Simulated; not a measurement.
Reactions of C₃H₁₀SSi, SMILES `CCS[SiH2]C`.

Computed with an electronic-structure code on PBE0-D4/def2-TZVP structures; ΔE is electronic, products minus reactants. CCSD(T)/CBS adds triple-zeta CCSD(T) − MP2 to the extrapolated MP2 energy (def2 sets, frozen cores). This one scheme is used for every species. DFT in def2-TZVPP. For As outer-core shells are correlated without core-valence functions, which leaves a few kJ/mol of doubt a bond. Scalar relativity is left out up to krypton. Each species was taken in one conformer, which may not be the lowest.

```json
{"reaction": "`CCS[SiH2]C` + `CCB(O)O` → `CCB(O)OC` + `CCS[SiH3]`", "CCSD(T)/CBS(def2) (eV)": "1.06"}
{"reaction": "`CCS[SiH2]C` + acetic acid → `C[SiH2]OC(C)=O` + `CCS`", "CCSD(T)/CBS(def2) (eV)": "?"}
{"reaction": "`CCS[SiH2]C` + `C=N` → `C=N[SiH2]C` + `CCS`", "CCSD(T)/CBS(def2) (eV)": "?"}
{"reaction": "`CCS[SiH2]C` + `CBN` → `CBN[SiH2]C` + `CCS`", "CCSD(T)/CBS(def2) (eV)": "0.16"}
{"reaction": "`CCS[SiH2]C` + `N=[CH][AlH2]` → `C[C](=N)[AlH2]` + `CCS[SiH3]`", "CCSD(T)/CBS(def2) (eV)": "0.24"}
{"reaction": "`CCS[SiH2]C` + `O[AsH2]` → `C[SiH2][AsH]O` + `CCS`", "CCSD(T)/CBS(def2) (eV)": "0.34"}
```

(1) Fill in the missing values. (Best estimate.)

Largest T1 diagnostic: 0.015, for `CC(=O)O`.

Answers

(1) Computed: `CCS[SiH2]C` + acetic acid → `C[SiH2]OC(C)=O` + `CCS`: -0.29 eV; `CCS[SiH2]C` + `C=N` → `C=N[SiH2]C` + `CCS`: +0.22 eV.

Wall times of runs on species here (5 to 15 atoms): PBE0-D4/def2-TZVPP single point (15 runs), 0.8 to 7.5 s each on 2 to 4 threads, plus one NVIDIA H100 GPU for 3 of the runs; PBE0-D4/def2-TZVP vibrational analysis (11 runs), 11 s to 6.6 min each on 2 to 4 threads. They ran on various AMD EPYC, Arm Neoverse and Intel Xeon processors (where recorded). Some hosts and some GPUs were shared, and the program was a development build.
